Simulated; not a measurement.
Reaction (ligand exchange at a B–C bond): `C=C(Br)BC` + `O=CO` → `CBOC=O` + `C=CBr`

Calculated with an electronic-structure code (gas phase, PBE0-D4/def2-TZVP geometries, no zero-point term in ΔE). CCSD(T)/CBS adds triple-zeta CCSD(T) − MP2 to the extrapolated MP2 energy (def2 sets, frozen cores). This one scheme is used for every species. For Br outer-core shells are correlated without core-valence functions, which leaves a few kJ/mol of doubt a bond. Scalar relativity is left out up to krypton. One conformer a species, not always the lowest.

```csv
species,CCSD(T)/CBS(def2) energy (Eh)
`C=C(Br)BC`,-2715.86330
`O=CO`,-189.60296
`CBOC=O`,-254.29681
`C=CBr`,-2651.19815
```

(1) Work out ΔE.

Largest T1 diagnostic among the species: 0.016.

Answers

(1) ΔE = (-254.29681) + (-2651.19815) − (-2715.86330) − (-189.60296) = -0.02870 Eh = -75.4 kJ/mol.

In def2-TZVPP, CCSD(T) changes the Hartree–Fock value by +14.3 kJ/mol (the triples alone add +3.0 kJ/mol) and MP2 changes it by +18.4 kJ/mol. The D4 term adds +6.3 kJ/mol with B3LYP and +3.4 kJ/mol with PBE0; it sums over pairs of atoms, weighted by their polarisabilities, and B3LYP, whose exchange is more repulsive, gets the larger term. At CCSD(T), def2-SVP lies −12.5 kJ/mol from the extrapolated value and def2-TZVPP −2.1 kJ/mol.

B3LYP here is the variant with VWN-RPA as its local correlation; programs differ in this.

Wall-clock times of runs on species here (5 to 11 atoms): PBE0-D4/def2-TZVPP single point (4 runs), 1.1 to 2.5 s each; PBE0-D4/def2-TZVP vibrational analysis (4 runs), 29 s to 2.3 min each. They ran on 2 to 4 threads of various AMD EPYC, Arm Neoverse and Intel Xeon processors. The hosts were shared, and the program was a development build.
